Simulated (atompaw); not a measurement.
**What the settings do to the PAW (atompaw) potential of Cs (Z = 55)**

Base potential:

caesium (Cs), PAW, made with atompaw 4.2.0.5 (LDA (PW92), scalar-relativistic). Core [Kr] 4d10, reference 5s2 5p6 5d0 6s0 6p1. Waves: 5s (bound): rc 2.45 bohr; 6s (bound, empty): rc 3.00 bohr; 5p (bound): rc 2.25 bohr; 6p (bound): rc 3.00 bohr; 5d (bound, empty): rc 3.00 bohr; 5d channel at 0.3 Ry: rc 3.00 bohr. Local part: bessel scheme, radius 2.75 bohr. Core correction: smooth core density matched at 2.15 bohr. Augmentation charge: sinc compensation charge, radius 2.20 bohr; PAW radius 3.00 bohr; waves and projectors: modrrkj vanderbiltortho.

All-electron outer shells of the reference configuration (LDA (PW92), scalar-relativistic, ld1.x):

```
shell  level (eV)  outermost node (bohr)  outermost maximum (bohr)
   4p     -161.78                   0.36                      0.67
   4d      -75.55                   0.33                      0.72
   5s      -28.18                   0.82                      1.54
   5p      -14.85                   0.89                      1.76
   6s       -2.84                   2.09                      4.50
   6p       -1.32                   2.58                      6.55
   5d       -1.22                   1.05                      3.06
```

Cutoffs, loose and tight: the cutoffs (Ry, on a coarse ladder) from which the occupation-weighted sum of valence levels, in a spherical-Bessel basis at the reference potential, stays within 10 and 1 mRy of its value at 400 Ry. They see the waves, projectors and local potential, not the compensation charge or the core. A dash means not determined.

A true bound ghost makes a file unfit for plane-wave use even where its test errors are small: the radial tests pick states by their node count and pass the ghost by.

```csv
change,outcome,"cutoff, loose","cutoff, tight",bound ghosts
base,generated,10 Ry,15 Ry,none
"augmentation sinc compensation charge, radius 2.20 bohr; PAW radius 3.00 bohr; waves and projectors: custom polynom vanderbiltortho",generated,10 Ry,18 Ry,none
wave 5s (bound): rc 2.45 bohr becomes 5s (bound): rc 2.80 bohr,generated,10 Ry,15 Ry,none
"augmentation sinc compensation charge, radius 2.20 bohr; PAW radius 3.00 bohr; waves and projectors: custom rrkj vanderbiltortho",generated,15 Ry,18 Ry,none
core correction smooth core density matched at 1.22 bohr,generated,10 Ry,15 Ry,none
"all radii scaled by about 0.77 (s 1.88, p 1.72, d 2.30 bohr); local potential bessel scheme, radius 2.12 bohr; augmentation sinc compensation charge, radius 1.70 bohr; PAW radius 2.30 bohr; waves and projectors: modrrkj vanderbiltortho; core correction smooth core density matched at 1.66 bohr",failed: atompaw: The overlap operator has at least one negative eigenvalue!,–,–,–
wave 6p (bound): rc 3.00 bohr becomes 6p (bound): rc 2.20 bohr,generated,10 Ry,25 Ry,none
"local potential bessel scheme, radius 2.44 bohr",failed: atompaw: The overlap operator has at least one negative eigenvalue!,–,–,–
non-relativistic,generated,10 Ry,15 Ry,none
"local potential vpsmatchnc scheme with l = 3 at 0 Ry, radius 2.75 bohr",failed: atompaw: The overlap operator has at least one negative eigenvalue!,–,–,–
functional PBE,generated,10 Ry,15 Ry,none
"core [Kr] 4d10 5s2, valence charge 7; reference 5p6 5d0 6s1 6p0; waves now 6s (bound): rc 3.00 bohr; 6s channel at 0.2 Ry: rc 3.00 bohr; 5p (bound): rc 2.35 bohr; 6p (bound): rc 3.00 bohr; 5d (bound): rc 3.00 bohr; 5d channel at 4.35 Ry: rc 3.00 bohr; local potential bessel scheme, radius 2.45 bohr; core correction smooth core density matched at 2.70 bohr; augmentation sinc compensation charge, radius 2.80 bohr; PAW radius 3.00 bohr; waves and projectors: modrrkj vanderbiltortho",generated,10 Ry,15 Ry,s
```

Cost: 12 timed runs behind this (3 unconverged or failed) lasted 1.1 to 8.2 s of wall time each (median 7.7 s), on one thread (processor not recorded).
